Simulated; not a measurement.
All-electron atom: Cm3+ in [Rn] 5f7.

Calculated with a radial shooting solver on a logarithmic mesh with Libxc functionals: scalar-relativistic Kohn-Sham, SCAN, spin-polarised, spherical densities, finite nucleus; open shells are filled with parallel spins first (spin-orbit coupling, left out, can overturn this in heavy ions); meta-GGA in the generalised Kohn-Sham scheme; Fermi nuclear charge, rms radius 5.8153 fm.

Energy parts (eV):
total: -849070.37
kinetic: 1016093.69
electron-nucleus: -2162818.38
Hartree: 311557.25
exchange-correlation: -13902.94

Orbitals (lengths in bohr, moments of r in powers of bohr; <r^-3> diverges for s and p1/2):
[
 {"orbital": "1s down", "occ.": "1", "eigenvalue (eV)": "-128861.5", "<r^-3>": "-", "<r^2>": "0.0002317", "<r^4>": "1.558e-07", "<r>": "0.01280"},
 {"orbital": "1s up", "occ.": "1", "eigenvalue (eV)": "-128861.5", "<r^-3>": "-", "<r^2>": "0.0002317", "<r^4>": "1.558e-07", "<r>": "0.01280"},
 {"orbital": "2s up", "occ.": "1", "eigenvalue (eV)": "-24556.04", "<r^-3>": "-", "<r^2>": "0.003438", "<r^4>": "0.00002085", "<r>": "0.05369"},
 {"orbital": "2s down", "occ.": "1", "eigenvalue (eV)": "-24555.98", "<r^-3>": "-", "<r^2>": "0.003438", "<r^4>": "0.00002085", "<r>": "0.05369"},
 {"orbital": "2p up", "occ.": "3", "eigenvalue (eV)": "-20094.02", "<r^-3>": "57080", "<r^2>": "0.003148", "<r^4>": "0.00001986", "<r>": "0.05064"},
 {"orbital": "2p down", "occ.": "3", "eigenvalue (eV)": "-20093.96", "<r^-3>": "57080", "<r^2>": "0.003148", "<r^4>": "0.00001986", "<r>": "0.05064"},
 {"orbital": "3s up", "occ.": "1", "eigenvalue (eV)": "-6322.661", "<r^-3>": "-", "<r^2>": "0.02202", "<r^4>": "0.0007326", "<r>": "0.1386"},
 {"orbital": "3s down", "occ.": "1", "eigenvalue (eV)": "-6321.905", "<r^-3>": "-", "<r^2>": "0.02201", "<r^4>": "0.0007324", "<r>": "0.1386"},
 {"orbital": "3p up", "occ.": "3", "eigenvalue (eV)": "-5092.002", "<r^-3>": "14090", "<r^2>": "0.02403", "<r^4>": "0.0009045", "<r>": "0.1438"},
 {"orbital": "3p down", "occ.": "3", "eigenvalue (eV)": "-5091.135", "<r^-3>": "14090", "<r^2>": "0.02403", "<r^4>": "0.0009043", "<r>": "0.1438"},
 {"orbital": "3d up", "occ.": "5", "eigenvalue (eV)": "-4088.299", "<r^-3>": "1500", "<r^2>": "0.02012", "<r^4>": "0.0007047", "<r>": "0.1312"},
 {"orbital": "3d down", "occ.": "5", "eigenvalue (eV)": "-4087.523", "<r^-3>": "1500", "<r^2>": "0.02012", "<r^4>": "0.0007045", "<r>": "0.1312"},
 {"orbital": "4s up", "occ.": "1", "eigenvalue (eV)": "-1680.196", "<r^-3>": "-", "<r^2>": "0.1006", "<r^4>": "0.01445", "<r>": "0.2987"},
 {"orbital": "4s down", "occ.": "1", "eigenvalue (eV)": "-1679.566", "<r^-3>": "-", "<r^2>": "0.1007", "<r^4>": "0.01446", "<r>": "0.2988"},
 {"orbital": "4p up", "occ.": "3", "eigenvalue (eV)": "-1277.494", "<r^-3>": "3792", "<r^2>": "0.1187", "<r^4>": "0.02048", "<r>": "0.3234"},
 {"orbital": "4p down", "occ.": "3", "eigenvalue (eV)": "-1276.929", "<r^-3>": "3790", "<r^2>": "0.1187", "<r^4>": "0.02047", "<r>": "0.3234"},
 {"orbital": "4d up", "occ.": "5", "eigenvalue (eV)": "-893.9346", "<r^-3>": "371.9", "<r^2>": "0.1290", "<r^4>": "0.02550", "<r>": "0.3350"},
 {"orbital": "4d down", "occ.": "5", "eigenvalue (eV)": "-893.2408", "<r^-3>": "371.8", "<r^2>": "0.1290", "<r^4>": "0.02545", "<r>": "0.3349"},
 {"orbital": "4f up", "occ.": "7", "eigenvalue (eV)": "-497.8363", "<r^-3>": "84.46", "<r^2>": "0.1251", "<r^4>": "0.02751", "<r>": "0.3277"},
 {"orbital": "4f down", "occ.": "7", "eigenvalue (eV)": "-496.7345", "<r^-3>": "84.46", "<r^2>": "0.1250", "<r^4>": "0.02738", "<r>": "0.3275"},
 {"orbital": "5s up", "occ.": "1", "eigenvalue (eV)": "-402.9003", "<r^-3>": "-", "<r^2>": "0.4222", "<r^4>": "0.2484", "<r>": "0.6149"},
 {"orbital": "5s down", "occ.": "1", "eigenvalue (eV)": "-400.1323", "<r^-3>": "-", "<r^2>": "0.4207", "<r^4>": "0.2472", "<r>": "0.6137"},
 {"orbital": "5p up", "occ.": "3", "eigenvalue (eV)": "-276.5191", "<r^-3>": "930.5", "<r^2>": "0.5376", "<r^4>": "0.4098", "<r>": "0.6926"},
 {"orbital": "5p down", "occ.": "3", "eigenvalue (eV)": "-272.9383", "<r^-3>": "938.8", "<r^2>": "0.5363", "<r^4>": "0.4100", "<r>": "0.6914"},
 {"orbital": "5d up", "occ.": "5", "eigenvalue (eV)": "-148.2814", "<r^-3>": "76.47", "<r^2>": "0.7321", "<r^4>": "0.8032", "<r>": "0.8035"},
 {"orbital": "5d down", "occ.": "5", "eigenvalue (eV)": "-143.8723", "<r^-3>": "77.10", "<r^2>": "0.7343", "<r^4>": "0.8171", "<r>": "0.8037"},
 {"orbital": "6s up", "occ.": "1", "eigenvalue (eV)": "-80.8749", "<r^-3>": "-", "<r^2>": "2.017", "<r^4>": "5.806", "<r>": "1.344"},
 {"orbital": "6s down", "occ.": "1", "eigenvalue (eV)": "-78.8214", "<r^-3>": "-", "<r^2>": "2.074", "<r^4>": "6.178", "<r>": "1.362"},
 {"orbital": "6p up", "occ.": "3", "eigenvalue (eV)": "-50.7887", "<r^-3>": "148.9", "<r^2>": "3.045", "<r^4>": "13.51", "<r>": "1.650"},
 {"orbital": "6p down", "occ.": "3", "eigenvalue (eV)": "-48.8093", "<r^-3>": "146.9", "<r^2>": "3.108", "<r^4>": "14.15", "<r>": "1.666"},
 {"orbital": "5f up", "occ.": "7", "eigenvalue (eV)": "-32.2862", "<r^-3>": "8.811", "<r^2>": "1.693", "<r^4>": "5.615", "<r>": "1.186"}
]

The highest occupied level is 5f up at -32.286 eV. The spin density at the nucleus is -14.35 e/bohr^3 (1s 0.21, 2s -5.46, 3s -27.38, 4s 25.07, 5s -76.64, 6s 69.86). Spin moment in Bohr magnetons: 7. Summed over all electrons, <r^2> = 50.17 bohr^2, which gives a Langevin (diamagnetic) susceptibility term of -39.7 x 10^-6 cm^3/mol. The electron density at the nucleus is 9.646e+06 e/bohr^3 (large components only).

Run on one thread of a shared host, so times are rough (Arm Neoverse N1): 0.47 s of CPU time, 0.48 s wall, 16 iterations on 2259 mesh points.

Empty levels of this run are not shown, since the potential may be unsettled where no density lies.
